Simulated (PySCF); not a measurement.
**Two-component Hartree-Fock for Pu⁵⁹⁺ (plutonium, charge +59)**

Start: [Ar] 3d10 4s2 4p5; 4p1/2 filled at m_j = -1/2, +1/2; 4p3/2 filled at m_j = -1/2, +1/2, +3/2. Calculated with PySCF 2.14 in an uncontracted even-tempered set (16 s from 10 bohr⁻², ratio 2.8; 14 p from 13 bohr⁻², ratio 2.8; 8 d from 24 bohr⁻², ratio 2.8; 4 f from 58 bohr⁻², ratio 3): generalised Hartree-Fock with the X2C-1e Hamiltonian and a Gaussian nucleus; one run each with spin-orbit coupling (SO) switched off, then screened by Boettger's factors.

| spinor shell | electrons | ε, spin-free (eV) | ε, screened SO (eV) | weight of nominal j (screened SO) | rms radius, screened SO (bohr) |
| --- | --- | --- | --- | --- | --- |
| 1s1/2 | 2 | -126063.1 | -125968.0 | 1.000 | 0.0148 |
| 2s1/2 | 2 | -26746.8 | -26714.4 | 1.000 | 0.0598 |
| 2p1/2 | 2 | -22727.0 | -25888.2 | 1.000 | 0.0500 |
| 2p3/2 | 4 | -22727.0 | -21615.5 | 1.000 | 0.0598 |
| 3s1/2 | 2 | -9304.7 | -9292.3 | 1.000 | 0.151 |
| 3p1/2 | 2 | -8166.8 | -8929.7 | 1.000 | 0.143 |
| 3p3/2 | 4 | -8166.8 | -7886.7 | 1.000 | 0.161 |
| 3d3/2 | 4 | -7218.5 | -7338.7 | 1.000 | 0.139 |
| 3d5/2 | 6 | -7218.5 | -7128.0 | 1.000 | 0.144 |
| 4s1/2 | 2 | -4404.1 | -4399.8 | 1.000 | 0.316 |
| 4p1/2 | 2 | -3996.5 | -4247.0 | 1.000 | 0.307 |
| 4p3/2 | 3 | -3996.5 | -3903.5 | 1.000 | 0.331 |

```csv
quantity,spin-free,screened SO
E (hartree),-26698.73384,-26800.85715
M_J,3/2,3/2
⟨J²⟩,3.750,3.750
⟨L²⟩,2.000,2.206
⟨S²⟩,0.750,0.957
```

Each row is a mean over spinors that exchange with the open shell spreads.

Breit and QED terms are absent; they matter most for the inner s and p1/2 levels.

Densities and radii are taken from the X2C orbitals without a picture-change correction, which distorts them close to the nucleus.

Without spin-orbit coupling the j labels of p, d and f shells carry no meaning; the spin-free column gives the mean over the occupied spinors of each nl shell.
